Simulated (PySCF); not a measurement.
Basis and Hamiltonian dependence of the excitation energy of Rn

Rn [Rn] (1S) → Rn [Xe] 4f14 5d10 6s1 6p6 6d1 (3D). All values are computed (PySCF 2.14, energy differences of UHF-based or UKS calculations, no spin-orbit coupling). Values in eV.

| basis | Hamiltonian | functions | UHF | LDA | PBE0 | MP2 (valence) |
| --- | --- | --- | --- | --- | --- | --- |
| aug-cc-pwCVDZ-PP with ECP60MDF | ECP | 48 | 28.149 | 25.858 | 26.303 | 27.094 |
| aug-cc-pVTZ-PP with ECP60MDF | ECP | 55 | 27.067 | 24.878 | 25.345 | 25.373 |
| def2-TZVPPD with the def2 core potential (60 electrons) | ECP | 59 | 26.875 | 24.704 | 25.179 | 25.379 |
| aug-cc-pVTZ-PP with one added diffuse shell each of d, f type with ECP60MDF | ECP | 67 | 26.308 | 24.286 | 24.752 | 24.458 |
| aug-cc-pVTZ-DK3 | spin-free X2C | 84 | 27.120 | 24.855 | 25.347 | 25.432 |
| def2-QZVPPD with the def2 core potential (60 electrons) | ECP | 91 | 26.704 | 24.574 | 25.043 | 25.335 |
| aug-cc-pwCVTZ-PP with ECP60MDF | ECP | 96 | 27.055 | 24.878 | 25.346 | 25.357 |
| aug-cc-pVQZ-PP with one added diffuse shell each of s, p, d, f, g type with ECP60MDF | ECP | 117 | 26.221 | 24.251 | 24.711 | 23.563 |
| aug-cc-pVQZ-DK3 | spin-free X2C | 118 | 26.820 | n/a | n/a | n/a |
| aug-cc-pwCVTZ-DK3 | spin-free X2C | 125 | 27.103 | 24.862 | 25.350 | 25.413 |
| aug-cc-pwCVTZ-DK3 with one added diffuse shell each of s, d, f type | spin-free X2C | 138 | 26.311 | n/a | n/a | n/a |
| aug-cc-pV5Z-PP with ECP60MDF | ECP | 139 | 26.649 | 24.540 | 25.008 | 24.873 |

Frozen in the all-electron rows: valence: [Xe] 4f14 5d10; with a core potential, the same shells as far as they lie outside it.

At MP2 (valence), aug-cc-pwCVDZ-PP with ECP60MDF, aug-cc-pVTZ-PP with one added diffuse shell each of d, f type with ECP60MDF, aug-cc-pVQZ-PP with one added diffuse shell each of s, p, d, f, g type with ECP60MDF, aug-cc-pV5Z-PP with ECP60MDF lie more than 0.3 eV from the median of the rows with comparable relativity.

The upper state lies above the first ionisation limit, where it may autoionise and the basis confines it.
